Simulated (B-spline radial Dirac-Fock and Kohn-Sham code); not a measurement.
# Magnetic form factor of the 5d shell of Po¹³⁺

System: Po¹³⁺, configuration [Xe] 4f14 5d3.

Model: Dirac-Fock orbitals of the configuration average with a finite nucleus. Program: a radial finite-basis atomic code. ⟨j_K⟩ is the integral of the 5d radial density with the spherical Bessel function j_K(4πsr), s = sin θ/λ.

```
s (Å⁻¹)     ⟨j0⟩     ⟨j2⟩     ⟨j4⟩
      0   1.0000   0.0000   0.0000
   0.09   0.9349   0.0257   0.0002
   0.11   0.9042   0.0376   0.0005
   0.13   0.8684   0.0513   0.0010
   0.16   0.8066   0.0744   0.0022
    0.2   0.7123   0.1081   0.0050
   0.25   0.5834   0.1508   0.0111
    0.3   0.4519   0.1893   0.0206
   0.37   0.2814   0.2279   0.0394
   0.45   0.1263   0.2432   0.0662
   0.55   0.0071   0.2205   0.1002
   0.68  -0.0408   0.1487   0.1288
   0.83  -0.0159   0.0612   0.1273
   1.01   0.0285   0.0008   0.0895
   1.24   0.0436  -0.0091   0.0332
   1.52   0.0226   0.0115  -0.0007
```

Radial moments of the shell: ⟨r²⟩ = 1.121, ⟨r⁴⟩ = 1.796, ⟨r⁶⟩ = 3.833 in powers of bohr.

Values without a named source are computed, but for edge energies of neutral atoms, which are taken from tables.
